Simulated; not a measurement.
**Nudged elastic band run: ClFH8SiW**

Input file:

```yaml
crystal:
  periodic: [false, false, false]
  atoms:
    - { symbol: W, position_ang: [0.135558, -0.065649, 0.140777] }
    - { symbol: F, position_ang: [-0.328864, -0.208646, 1.984429] }
    - { symbol: Cl, position_ang: [2.178811, -0.318301, -0.943328] }
    - { symbol: H, position_ang: [-0.890451, 1.046484, -0.638444] }
    - { symbol: H, position_ang: [-1.456445, -0.594676, -0.023153] }
    - { symbol: H, position_ang: [-0.174686, -1.719088, 0.01488] }
    - { symbol: H, position_ang: [-0.362233, -0.612779, -1.382294] }
    - { symbol: Si, position_ang: [2.181148, 2.407109, 1.491547] }
    - { symbol: H, position_ang: [2.780469, 1.246677, 2.213827] }
    - { symbol: H, position_ang: [3.080646, 2.926626, 0.42097] }
    - { symbol: H, position_ang: [1.754218, 3.47966, 2.441029] }
    - { symbol: H, position_ang: [0.90783, 1.929784, 0.80066] }
basis:
  gaussian: { orbitals: def2-SVP }
hamiltonian:
  xc: blyp
  dispersion: d4
neb:
  order_check: false
  images: 7
  f_tol: 0.03
  max_iterations: 60
  final_atoms:
    - { symbol: W, position_ang: [0.51247522, 0.24875886, -0.18590762] }
    - { symbol: F, position_ang: [0.87535342, -1.48855925, 1.81053589] }
    - { symbol: Cl, position_ang: [2.02326315, -1.25330897, -0.95883626] }
    - { symbol: H, position_ang: [0.7603548, 1.63789973, -1.12892245] }
    - { symbol: H, position_ang: [-0.01896399, 0.59193902, 1.42623315] }
    - { symbol: H, position_ang: [-1.08309425, -0.24336139, 0.15297039] }
    - { symbol: H, position_ang: [-0.58781275, 0.58899077, -1.4274188] }
    - { symbol: Si, position_ang: [1.61490755, 2.2221045, 0.98390309] }
    - { symbol: H, position_ang: [2.11155993, 1.9192784, 2.37660134] }
    - { symbol: H, position_ang: [2.75543437, 2.82783687, 0.20603401] }
    - { symbol: H, position_ang: [0.52781221, 3.26364738, 1.10299723] }
    - { symbol: H, position_ang: [0.31471134, -0.79802489, 2.16271004] }
  initial_path:
    images:
      - { positions_ang: [[0.135558, -0.065649, 0.140777], [-0.328864, -0.208646, 1.984429], [2.178811, -0.318301, -0.943328], [-0.890451, 1.046484, -0.638444], [-1.456445, -0.594676, -0.023153], [-0.174686, -1.719088, 0.01488], [-0.362233, -0.612779, -1.382294], [2.181148, 2.407109, 1.491547], [2.780469, 1.246677, 2.213827], [3.080646, 2.926626, 0.42097], [1.754218, 3.47966, 2.441029], [0.90783, 1.929784, 0.80066]] }
      - { positions_ang: [[0.10785714, -0.05447951, 0.10417761], [-0.26005054, -0.14606882, 2.03634449], [2.23740647, -0.23969685, -0.68773149], [-0.66428683, 1.20943495, -0.4925817], [-1.51586413, -0.45432392, -0.03400495], [-0.12218863, -1.72437347, 0.02209842], [-0.25016936, -0.47706906, -1.46767835], [2.08777688, 2.28518854, 1.33870168], [2.7952744, 1.25855232, 2.08586587], [2.91791703, 2.83762819, 0.24847468], [1.588435, 3.3382268, 2.24908491], [0.88389357, 1.68418183, 1.11814885]] }
      - { positions_ang: [[0.08015628, -0.04331002, 0.06757821], [-0.19123708, -0.08349163, 2.08825998], [2.29600194, -0.16109271, -0.43213499], [-0.43812266, 1.37238589, -0.3467194], [-1.57528327, -0.31397184, -0.04485691], [-0.06969127, -1.72965893, 0.02931683], [-0.13810573, -0.34135913, -1.5530627], [1.99440575, 2.16326809, 1.18585635], [2.81007981, 1.27042764, 1.95790475], [2.75518806, 2.74863038, 0.07597936], [1.42265201, 3.1967936, 2.05714082], [0.85995715, 1.43857966, 1.43563769]] }
      - { positions_ang: [[0.05245543, -0.03214053, 0.03097882], [-0.12242362, -0.02091445, 2.14017547], [2.35459741, -0.08248856, -0.17653848], [-0.21195849, 1.53533684, -0.20085711], [-1.6347024, -0.17361976, -0.05570886], [-0.0171939, -1.7349444, 0.03653525], [-0.02604209, -0.20564919, -1.63844705], [1.90103463, 2.04134763, 1.03301103], [2.82488521, 1.28230296, 1.82994362], [2.5924591, 2.65963256, -0.09651596], [1.25686901, 3.0553604, 1.86519673], [0.83602072, 1.19297749, 1.75312654]] }
      - { positions_ang: [[0.02475457, -0.02097104, -0.00562057], [-0.05361016, 0.04166274, 2.19209096], [2.41319288, -0.00388442, 0.07905803], [0.01420568, 1.69828779, -0.05499481], [-1.69412154, -0.03326768, -0.06656082], [0.03530346, -1.74022986, 0.04375367], [0.08602154, -0.06993926, -1.7238314], [1.80766351, 1.91942717, 0.88016571], [2.83969062, 1.29417828, 1.70198249], [2.42973013, 2.57063475, -0.26901128], [1.09108602, 2.91392721, 1.67325264], [0.8120843, 0.94737532, 2.07061538]] }
      - { positions_ang: [[0.14668473, 0.04646144, -0.05069233], [0.17863074, -0.34089276, 2.09670219], [2.31571045, -0.31624055, -0.18041555], [0.20074296, 1.68319077, -0.32347672], [-1.27533215, 0.12303399, 0.30663768], [-0.24429596, -1.36601274, 0.07105785], [-0.08243703, 0.09479325, -1.64972825], [1.75947452, 1.9950965, 0.90610005], [2.65765795, 1.45045331, 1.8706372], [2.51115619, 2.63493528, -0.15024995], [0.95026756, 3.00135725, 1.53068879], [0.68774106, 0.51102527, 2.09363904]] }
      - { positions_ang: [[0.2686149, 0.11389391, -0.09576409], [0.41087163, -0.72344826, 2.00131342], [2.21822802, -0.62859669, -0.43988912], [0.38728024, 1.66809376, -0.59195863], [-0.85654277, 0.27933567, 0.67983617], [-0.52389539, -0.99179563, 0.09836203], [-0.2508956, 0.25952575, -1.5756251], [1.71128553, 2.07076583, 0.9320344], [2.47562527, 1.60672834, 2.03929192], [2.59258225, 2.69923581, -0.03148863], [0.80944911, 3.08878729, 1.38812493], [0.56339782, 0.07467522, 2.11666271]] }
      - { positions_ang: [[0.39054506, 0.18132638, -0.14083586], [0.64311253, -1.10600375, 1.90592466], [2.12074559, -0.94095283, -0.69936269], [0.57381752, 1.65299674, -0.86044054], [-0.43775338, 0.43563734, 1.05303466], [-0.80349482, -0.61757851, 0.12566621], [-0.41935418, 0.42425826, -1.50152195], [1.66309654, 2.14643516, 0.95796874], [2.2935926, 1.76300337, 2.20794663], [2.67400831, 2.76353634, 0.08727269], [0.66863066, 3.17621733, 1.24556108], [0.43905458, -0.36167483, 2.13968637]] }
      - { positions_ang: [[0.51247522, 0.24875886, -0.18590762], [0.87535342, -1.48855925, 1.81053589], [2.02326315, -1.25330897, -0.95883626], [0.7603548, 1.63789973, -1.12892245], [-0.01896399, 0.59193902, 1.42623315], [-1.08309425, -0.24336139, 0.15297039], [-0.58781275, 0.58899077, -1.4274188], [1.61490755, 2.2221045, 0.98390309], [2.11155993, 1.9192784, 2.37660134], [2.75543437, 2.82783687, 0.20603401], [0.52781221, 3.26364738, 1.10299723], [0.31471134, -0.79802489, 2.16271004]] }
```

Command:

```bash
$ dft run input.yaml --threads 4 --pin off --max-ram 5120MiB --backend cpu --events-out ev --progress --plain --runs-dir out
```

Output, in part (warnings, iteration lines):

```
NEB end point (image 0): max|allowed force component| = 2.289e-2 eV/Å (the criterion of neb.relax_end_points is 1.000e-2)
NEB end point (image 8): max|allowed force component| = 2.019e-2 eV/Å (the criterion of neb.relax_end_points is 1.000e-2)
NEB iter   1: max|band force component| = 1.401e1 eV/Å  barrier→ = 7.4068 eV  barrier← = 6.6090 eV  Δτ_max = 0.2000 Å  (423 SCF iters)
NEB iter   2: max|band force component| = 4.200e0 eV/Å  barrier→ = 5.4130 eV  barrier← = 4.6153 eV  Δτ_max = 0.2000 Å  (283 SCF iters)
NEB iter   3: max|band force component| = 2.580e0 eV/Å  barrier→ = 4.2959 eV  barrier← = 3.4981 eV  Δτ_max = 0.2000 Å  (281 SCF iters)
NEB iter   4: max|band force component| = 1.576e0 eV/Å  barrier→ = 3.1171 eV  barrier← = 2.3194 eV  Δτ_max = 0.2000 Å  (259 SCF iters)
NEB iter   5: max|band force component| = 1.415e0 eV/Å  barrier→ = 2.5827 eV  barrier← = 1.7849 eV  Δτ_max = 0.1990 Å  (258 SCF iters)
NEB iter   6: max|band force component| = 1.149e0 eV/Å  barrier→ = 2.1676 eV  barrier← = 1.3699 eV  Δτ_max = 0.2000 Å  (257 SCF iters)
NEB iter   7: max|band force component| = 1.211e0 eV/Å  barrier→ = 1.9024 eV  barrier← = 1.1047 eV  Δτ_max = 0.1005 Å  (237 SCF iters)
NEB iter   8: max|band force component| = 6.063e-1 eV/Å  barrier→ = 1.7335 eV  barrier← = 0.9358 eV  Δτ_max = 0.2000 Å  (235 SCF iters)
NEB iter   9: max|band force component| = 5.253e-1 eV/Å  barrier→ = 1.4948 eV  barrier← = 0.6970 eV  Δτ_max = 0.2000 Å  (246 SCF iters)
NEB iter  10: max|band force component| = 1.243e0 eV/Å  barrier→ = 1.5936 eV  barrier← = 0.7958 eV  Δτ_max = 0.1003 Å  (248 SCF iters)
NEB iter  11: max|band force component| = 1.042e0 eV/Å  barrier→ = 1.7411 eV  barrier← = 0.9434 eV  Δτ_max = 0.1030 Å  (233 SCF iters)
NEB iter  12: max|band force component| = 6.338e-1 eV/Å  barrier→ = 1.7955 eV  barrier← = 0.9978 eV  Δτ_max = 0.1042 Å  (235 SCF iters)
NEB iter  13: max|band force component| = 5.455e-1 eV/Å  barrier→ = 1.8201 eV  barrier← = 1.0223 eV  Δτ_max = 0.1029 Å  (231 SCF iters)
NEB iter  14: max|band force component| = 7.853e-1 eV/Å  barrier→ = 1.8638 eV  barrier← = 1.0661 eV  Δτ_max = 0.0502 Å  (229 SCF iters)
NEB iter  15: max|band force component| = 5.867e-1 eV/Å  barrier→ = 1.8450 eV  barrier← = 1.0473 eV  Δτ_max = 0.0503 Å  (229 SCF iters)
NEB iter  16: max|band force component| = 6.226e-1 eV/Å  barrier→ = 1.7992 eV  barrier← = 1.0015 eV  Δτ_max = 0.0997 Å  (230 SCF iters)
NEB iter  17: max|band force component| = 9.032e-1 eV/Å  barrier→ = 1.7227 eV  barrier← = 0.9250 eV  Δτ_max = 0.1014 Å  (232 SCF iters)
NEB iter  18: max|band force component| = 1.037e0 eV/Å  barrier→ = 1.7267 eV  barrier← = 0.9289 eV  Δτ_max = 0.0507 Å  (231 SCF iters)
NEB iter  19: max|band force component| = 1.040e0 eV/Å  barrier→ = 1.6718 eV  barrier← = 0.8741 eV  Δτ_max = 0.0505 Å  (227 SCF iters)
NEB iter  20: max|band force component| = 1.062e0 eV/Å  barrier→ = 1.5905 eV  barrier← = 0.7927 eV  Δτ_max = 0.1033 Å  (226 SCF iters)
NEB iter  21: max|band force component| = 9.584e-1 eV/Å  barrier→ = 1.5871 eV  barrier← = 0.7893 eV  Δτ_max = 0.1008 Å  (238 SCF iters)
NEB iter  22: max|band force component| = 8.111e-1 eV/Å  barrier→ = 1.5251 eV  barrier← = 0.7273 eV  Δτ_max = 0.1004 Å  (231 SCF iters)
NEB iter  23: max|band force component| = 5.708e-1 eV/Å  barrier→ = 1.4672 eV  barrier← = 0.6694 eV  Δτ_max = 0.2000 Å  (228 SCF iters)
NEB iter  24: max|band force component| = 4.767e-1 eV/Å  barrier→ = 1.4569 eV  barrier← = 0.6591 eV  CI = image 4  Δτ_max = 0.2000 Å  (245 SCF iters)
NEB iter  25: max|band force component| = 5.229e-1 eV/Å  barrier→ = 1.3747 eV  barrier← = 0.5770 eV  CI = image 4  Δτ_max = 0.1007 Å  (237 SCF iters)
NEB iter  26: max|band force component| = 4.338e-1 eV/Å  barrier→ = 1.3159 eV  barrier← = 0.5182 eV  CI = image 4  Δτ_max = 0.1006 Å  (229 SCF iters)
NEB iter  27: max|band force component| = 4.238e-1 eV/Å  barrier→ = 1.2754 eV  barrier← = 0.4776 eV  CI = image 4  Δτ_max = 0.2000 Å  (230 SCF iters)
NEB iter  28: max|band force component| = 5.192e0 eV/Å  barrier→ = 1.4682 eV  barrier← = 0.6705 eV  CI = image 3  Δτ_max = 0.1002 Å  (246 SCF iters)
NEB iter  29: max|band force component| = 3.236e0 eV/Å  barrier→ = 1.3628 eV  barrier← = 0.5651 eV  CI = image 3  Δτ_max = 0.2000 Å  (230 SCF iters)
NEB iter  30: max|band force component| = 2.006e0 eV/Å  barrier→ = 1.2510 eV  barrier← = 0.4533 eV  CI = image 5  Δτ_max = 0.2000 Å  (242 SCF iters)
NEB iter  31: max|band force component| = 5.232e-1 eV/Å  barrier→ = 1.3851 eV  barrier← = 0.5874 eV  CI = image 5  Δτ_max = 0.2000 Å  (258 SCF iters)
NEB iter  32: max|band force component| = 7.594e-1 eV/Å  barrier→ = 1.4743 eV  barrier← = 0.6765 eV  CI = image 5  Δτ_max = 0.1016 Å  (246 SCF iters)
NEB iter  33: max|band force component| = 6.744e-1 eV/Å  barrier→ = 1.4928 eV  barrier← = 0.6951 eV  CI = image 5  Δτ_max = 0.1013 Å  (231 SCF iters)
NEB iter  34: max|band force component| = 6.174e-1 eV/Å  barrier→ = 1.5002 eV  barrier← = 0.7024 eV  CI = image 5  Δτ_max = 0.1028 Å  (231 SCF iters)
NEB iter  35: max|band force component| = 6.159e-1 eV/Å  barrier→ = 1.4973 eV  barrier← = 0.6996 eV  CI = image 5  Δτ_max = 0.1007 Å  (226 SCF iters)
NEB iter  36: max|band force component| = 6.071e-1 eV/Å  barrier→ = 1.4942 eV  barrier← = 0.6964 eV  CI = image 5  Δτ_max = 0.1033 Å  (227 SCF iters)
NEB iter  37: max|band force component| = 6.888e-1 eV/Å  barrier→ = 1.6734 eV  barrier← = 0.8757 eV  CI = image 5  Δτ_max = 0.1011 Å  (236 SCF iters)
NEB iter  38: max|band force component| = 8.014e-1 eV/Å  barrier→ = 1.6812 eV  barrier← = 0.8835 eV  CI = image 5  Δτ_max = 0.1027 Å  (234 SCF iters)
NEB iter  39: max|band force component| = 8.976e-1 eV/Å  barrier→ = 1.6904 eV  barrier← = 0.8927 eV  CI = image 5  Δτ_max = 0.1010 Å  (224 SCF iters)
NEB iter  40: max|band force component| = 9.629e-1 eV/Å  barrier→ = 1.7255 eV  barrier← = 0.9277 eV  CI = image 5  Δτ_max = 0.1986 Å  (232 SCF iters)
NEB iter  41: max|band force component| = 9.331e-1 eV/Å  barrier→ = 1.6459 eV  barrier← = 0.8481 eV  CI = image 5  Δτ_max = 0.2000 Å  (243 SCF iters)
NEB iter  42: max|band force component| = 5.893e-1 eV/Å  barrier→ = 1.5236 eV  barrier← = 0.7259 eV  CI = image 5  Δτ_max = 0.1070 Å  (225 SCF iters)
NEB iter  43: max|band force component| = 3.951e-1 eV/Å  barrier→ = 1.4854 eV  barrier← = 0.6876 eV  CI = image 5  Δτ_max = 0.2000 Å  (228 SCF iters)
NEB iter  44: max|band force component| = 3.646e-1 eV/Å  barrier→ = 1.4572 eV  barrier← = 0.6594 eV  CI = image 5  Δτ_max = 0.2000 Å  (233 SCF iters)
NEB iter  45: max|band force component| = 3.834e-1 eV/Å  barrier→ = 1.4360 eV  barrier← = 0.6383 eV  CI = image 5  Δτ_max = 0.1013 Å  (243 SCF iters)
NEB iter  46: max|band force component| = 1.501e0 eV/Å  barrier→ = 1.4084 eV  barrier← = 0.6106 eV  CI = image 5  Δτ_max = 0.0504 Å  (238 SCF iters)
NEB iter  47: max|band force component| = 3.381e-1 eV/Å  barrier→ = 1.3915 eV  barrier← = 0.5937 eV  CI = image 5  Δτ_max = 0.1020 Å  (227 SCF iters)
NEB iter  48: max|band force component| = 2.778e-1 eV/Å  barrier→ = 1.3536 eV  barrier← = 0.5559 eV  CI = image 5  Δτ_max = 0.1004 Å  (245 SCF iters)
NEB iter  49: max|band force component| = 4.611e-1 eV/Å  barrier→ = 1.3705 eV  barrier← = 0.5728 eV  CI = image 5  Δτ_max = 0.0503 Å  (232 SCF iters)
NEB iter  50: max|band force component| = 1.824e0 eV/Å  barrier→ = 1.3500 eV  barrier← = 0.5523 eV  CI = image 5  Δτ_max = 0.0251 Å  (227 SCF iters)
NEB iter  51: max|band force component| = 6.505e-1 eV/Å  barrier→ = 1.3392 eV  barrier← = 0.5415 eV  CI = image 5  Δτ_max = 0.0125 Å  (230 SCF iters)
NEB iter  52: max|band force component| = 4.547e-1 eV/Å  barrier→ = 1.3331 eV  barrier← = 0.5354 eV  CI = image 5  Δτ_max = 0.0125 Å  (231 SCF iters)
NEB iter  53: max|band force component| = 4.543e-1 eV/Å  barrier→ = 1.3273 eV  barrier← = 0.5295 eV  CI = image 5  Δτ_max = 0.0250 Å  (232 SCF iters)
NEB iter  54: max|band force component| = 4.484e-1 eV/Å  barrier→ = 1.3141 eV  barrier← = 0.5164 eV  CI = image 5  Δτ_max = 0.0502 Å  (230 SCF iters)
NEB iter  55: max|band force component| = 1.929e0 eV/Å  barrier→ = 1.2927 eV  barrier← = 0.4950 eV  CI = image 5  Δτ_max = 0.0250 Å  (228 SCF iters)
NEB iter  56: max|band force component| = 4.551e-1 eV/Å  barrier→ = 1.2885 eV  barrier← = 0.4907 eV  CI = image 5  Δτ_max = 0.0502 Å  (231 SCF iters)
NEB iter  57: max|band force component| = 4.711e-1 eV/Å  barrier→ = 1.2709 eV  barrier← = 0.4731 eV  CI = image 5  Δτ_max = 0.1039 Å  (231 SCF iters)
NEB iter  58: max|band force component| = 2.657e0 eV/Å  barrier→ = 1.2368 eV  barrier← = 0.4391 eV  CI = image 5  Δτ_max = 0.0504 Å  (235 SCF iters)
NEB iter  59: max|band force component| = 4.778e-1 eV/Å  barrier→ = 1.2204 eV  barrier← = 0.4227 eV  CI = image 5  Δτ_max = 0.1003 Å  (229 SCF iters)
NEB iter  60: max|band force component| = 5.195e-1 eV/Å  barrier→ = 1.2013 eV  barrier← = 0.4036 eV  CI = image 5  Δτ_max = 0.1004 Å  (228 SCF iters)
Error: NEB band did not converge after 60 iterations: max|band force component| = 5.20e-1 eV/Å (threshold 3.0e-2); raise `neb.max_iterations` in a new run, which can start from the last band evaluated (`neb.initial_path`, with `crystal.atoms` and `neb.final_atoms` set to its first and last images), …
```

It did not converge within its limit. The band didn't meet its force threshold, so its energies are provisional: the largest band force was still 0.52 eV/Å, and over the last iterations the top moved between 1.20 and 1.24 eV. Neighbouring images lie up to 3.4 Å apart, so the band is torn or far too coarse. Inner images lie below an end point, which means an intermediate or an end that isn't the lowest structure nearby. The orbitals stay closed-shell, which can raise the energy where a bond breaks towards radicals; this wasn't checked here.

Final band (atoms are numbered from 1 in the order of the input):

| image | path coordinate (Å) | energy (kJ/mol) | W1–F2 (Å) | Si8–H12 (Å) | W1–Si8 (Å) |
| --- | --- | --- | --- | --- | --- |
| 0 | 0.00 | 0.0 | 1.91 | 1.53 | 3.48 |
| 1 | 3.35 | 4.4 | 1.91 | 1.53 | 3.38 |
| 2 | 6.72 | -14.3 | 1.91 | 1.49 | 3.35 |
| 3 | 10.07 | 94.4 | 2.85 | 2.56 | 2.43 |
| 4 | 13.41 | 83.1 | 2.63 | 3.69 | 2.43 |
| 5 | 16.75 | 115.9 | 2.39 | 3.87 | 2.59 |
| 6 | 19.48 | 79.0 | 2.81 | 2.75 | 2.54 |
| 7 | 22.22 | 95.2 | 2.90 | 2.52 | 2.58 |
| 8 | 24.95 | 77.0 | 2.67 | 3.49 | 2.55 |

Run time: 4.6 min on 4 threads of AMD EPYC 9R45 96-Core Processor (Zen 5) (shared host), peak memory 0.21 GiB.
